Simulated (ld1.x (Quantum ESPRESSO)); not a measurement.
technetium (Tc): ultrasoft pseudisation with LDA (PZ), scalar-relativistic reference atom.

technetium (Tc), ultrasoft, made with ld1.x (Quantum ESPRESSO) 7.5 (LDA (PZ), scalar-relativistic). Core [Ar] 3d10, reference 4s2 4p6 4d5 5s2 5p0. Waves: 4s (bound): rcut 1.55, rcutus 1.65 bohr; 5s (bound): rcut 1.55, rcutus 1.65 bohr; 4p (bound): rcut 1.55, rcutus 1.80 bohr; 5p (bound, empty): rcut 1.55, rcutus 1.80 bohr; 4d (bound): rcut 1.35, rcutus 1.85 bohr; 4d channel at -0.15 Ry: rcut 1.35, rcutus 1.85 bohr. Local part: all-electron potential smoothed inside 1.65 bohr (lloc = -1). Core correction: a·sin(br)/r model core, default radius (core density twice the valence density). Augmentation charge: PSQ, radius 1.30 bohr.

All-electron outer shells of the reference configuration (LDA (PZ), scalar-relativistic, ld1.x):

| shell | level (eV) | outermost node (bohr) | outermost maximum (bohr) |
| --- | --- | --- | --- |
| 3p | -415.60 | 0.16 | 0.36 |
| 3d | -250.19 | – | 0.31 |
| 4s | -73.39 | 0.50 | 0.95 |
| 4p | -45.40 | 0.51 | 1.03 |
| 4d | -6.81 | 0.50 | 1.27 |
| 5s | -5.27 | 1.28 | 2.72 |
| 5p | -1.53 | 1.45 | 3.63 |

Question: Does the generator finish with these settings?

Answer: No. ld1.x (Quantum ESPRESSO) 7.5 stopped with "chargeps: negative rho": the spherical valence density built from the smooth waves and the augmentation charge turned negative at some radius.

Time and hardware: the run behind this lasted 0.16 s of wall time on one thread (processor not recorded).
